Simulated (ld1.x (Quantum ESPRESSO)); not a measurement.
# Scattering properties, PAW potential for chromium (Cr)

Cr, PAW, made with ld1.x (Quantum ESPRESSO) 7.5 (PBE, non-relativistic). Core [Ne], reference 3s2 3p6 3d5 4s0 4p0 (charge +1). Waves: 3s (bound): rcut 1.30, rcutus 1.65 bohr; 4s (bound, empty): rcut 1.30, rcutus 1.65 bohr; 3p (bound): rcut 1.35, rcutus 1.45 bohr; 4p (bound, empty): rcut 1.35, rcutus 1.45 bohr; 3d (bound): rcut 1.05, rcutus 1.45 bohr; 3d channel at 2.2 Ry: rcut 1.05, rcutus 1.45 bohr. Local part: all-electron potential smoothed inside 1.55 bohr (lloc = -1). Core correction: a·sin(br)/r model core, default radius (ld1.x builds one for every PAW set, though the input has nlcc=.false.). Augmentation charge: PSQ, inside the norm-conserving radii.

The phase is arctan(r·u′/u) with u = r·R(r), unwrapped; energies in Ry, scanned from -8 to 5 Ry. A pole is an energy at which the radial function vanishes at the test radius. The pseudo phase is shifted by a multiple of π to meet the all-electron one at the reference energy, and phase errors are pseudo minus all-electron; the curves can meet again beyond the range given. Levels narrower than the energy grid can be missing from the lists of poles.

Q: For each channel, where are the poles, and over which energies does the pseudopotential scatter like the atom?

A:

```csv
channel,radius (bohr),reference energy (Ry),"poles, all-electron","poles, pseudo",unbroken range about the reference energy with phases within 0.05 rad,phase error 1 Ry above the reference energy (rad)
s,1.80,-0.72,-5.52,-5.52,the whole range,+0.001
p,1.80,-0.44,-3.36,-3.36,the whole range,-0.000
d,1.80,-0.73,0.19,0.19,the whole range,+0.000
```

The ghost test of this file was not conclusive. Its overlap operator is not positive definite in a basis up to 400 Ry (lowest eigenvalue s -0.05), so the file is unfit for use: the generalised eigenproblem breaks down once the basis is large enough, and its test numbers describe a broken file.

Phases in the s channel:

| E (Ry) | all-electron | pseudo |
| --- | --- | --- |
| -8.00 | 1.300 | 1.300 |
| -7.76 | 1.286 | 1.286 |
| -7.52 | 1.268 | 1.269 |
| -7.28 | 1.245 | 1.246 |
| -7.04 | 1.211 | 1.212 |
| -6.80 | 1.158 | 1.159 |
| -6.56 | 1.056 | 1.057 |
| -6.32 | 0.784 | 0.786 |
| -6.08 | -0.346 | -0.345 |
| -5.84 | -1.301 | -1.301 |
| -5.60 | -1.532 | -1.532 |
| -5.36 | -1.625 | -1.625 |
| -5.12 | -1.676 | -1.676 |
| -4.88 | -1.710 | -1.710 |
| -4.64 | -1.736 | -1.736 |
| -4.40 | -1.757 | -1.756 |
| -4.16 | -1.775 | -1.774 |
| -3.92 | -1.791 | -1.791 |
| -3.68 | -1.806 | -1.806 |
| -3.44 | -1.822 | -1.821 |
| -3.20 | -1.837 | -1.837 |
| -2.96 | -1.853 | -1.852 |
| -2.72 | -1.869 | -1.869 |
| -2.48 | -1.886 | -1.886 |
| -2.24 | -1.905 | -1.905 |
| -2.00 | -1.925 | -1.925 |
| -1.76 | -1.948 | -1.948 |
| -1.52 | -1.974 | -1.973 |
| -1.28 | -2.002 | -2.002 |
| -1.04 | -2.036 | -2.036 |
| -0.80 | -2.075 | -2.075 |
| -0.56 | -2.121 | -2.121 |
| -0.32 | -2.176 | -2.176 |
| -0.08 | -2.244 | -2.243 |
| 0.16 | -2.327 | -2.327 |
| 0.40 | -2.433 | -2.431 |
| 0.64 | -2.565 | -2.563 |
| 0.88 | -2.732 | -2.728 |
| 1.12 | -2.935 | -2.928 |
| 1.36 | -3.167 | -3.155 |
| 1.60 | -3.406 | -3.392 |
| 1.84 | -3.628 | -3.612 |
| 2.08 | -3.817 | -3.800 |
| 2.32 | -3.969 | -3.953 |
| 2.56 | -4.090 | -4.074 |
| 2.80 | -4.186 | -4.171 |
| 3.04 | -4.262 | -4.248 |
| 3.28 | -4.324 | -4.310 |
| 3.52 | -4.375 | -4.362 |
| 3.76 | -4.418 | -4.405 |
| 4.00 | -4.454 | -4.441 |
| 4.24 | -4.484 | -4.472 |
| 4.48 | -4.511 | -4.499 |
| 4.72 | -4.535 | -4.522 |
| 4.96 | -4.556 | -4.543 |

Timing: the calculation behind this needed 2.3 s of wall time on one thread (processor not recorded).
